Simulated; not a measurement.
Reactions of `C=C[SiH2]CN`.

Program: an electronic-structure code. Geometries: PBE0-D4/def2-TZVP. ΔE: electronic, gas phase. CCSD(T)/CBS adds triple-zeta CCSD(T) − MP2 to the extrapolated MP2 energy (def2 sets, frozen cores). This one scheme is used for every species. DFT in def2-TZVPP. B3LYP here is the variant with VWN-RPA as its local correlation; programs differ in this. One conformer a species, not always the lowest.

| reaction | B2PLYP (eV) | PBE0-D4 (eV) | CCSD/CBS(def2) (eV) | B3LYP-D4 (eV) | CCSD(T)/CBS(def2) (eV) |
| --- | --- | --- | --- | --- | --- |
| `C=C[SiH2]CN` + `NC([SiH3])S` → `C=C[SiH2]N` + `NCC([SiH3])S` | -1.20 | -1.16 | -1.25 | -1.18 | -1.24 |
| `C=C[SiH2]CN` → `CC(C)=N[SiH3]` | -0.84 | -0.80 | -0.76 | -0.84 | -0.77 |
| `C=C[SiH2]CN` + NH₃ → `NC[SiH2]N` + ethylene | -0.57 | -0.49 | -0.57 | -0.54 | -0.54 |
| `C=C[SiH2]CN` + `CO[SiH](F)S` → `NC[SiH2]S` + `C=C[SiH](F)OC` | -0.09 | -0.08 | -0.11 | -0.09 | -0.10 |
| `C=C[SiH2]CN` + `FCN[SiH2]Cl` → `NC[SiH2][SiH2]Cl` + `C=CNCF` | 0.94 | 0.73 | 0.98 | 0.86 | 0.96 |
| `C=C[SiH2]CN` + `CO[SiH](N)F` → `NC[SiH2]F` + `C=C[SiH](N)OC` | 0.15 | 0.17 | 0.15 | 0.15 | 0.15 |
| `C=C[SiH2]CN` → `CC(C)[Si]N` | -0.81 | -0.89 | -0.85 | -0.82 | -0.85 |
| `C=C[SiH2]CN` + `BN` → `BN[SiH2]C=C` + CH₃NH₂ | -0.65 | -0.56 | -0.67 | -0.61 | -0.64 |
| `C=C[SiH2]CN` + `N[SiH2]N` → `NCN[SiH2]N` + `C=C[SiH3]` | 0.37 | 0.39 | 0.41 | 0.37 | 0.41 |

Largest T1 diagnostic: 0.012, for `BN`.

Wall times of runs on species here (4 to 15 atoms): PBE0-D4/def2-TZVPP single point (24 runs), 0.46 to 21 s each on 2 to 4 threads, plus one NVIDIA H100 GPU for 2 of the runs; PBE0-D4/def2-TZVP vibrational analysis (16 runs), 7.5 s to 6.5 min each on 2 to 4 threads. They ran on various AMD EPYC, Arm Neoverse and Intel Xeon processors (where recorded). Some hosts and some GPUs were shared with other jobs. The program was a development build.
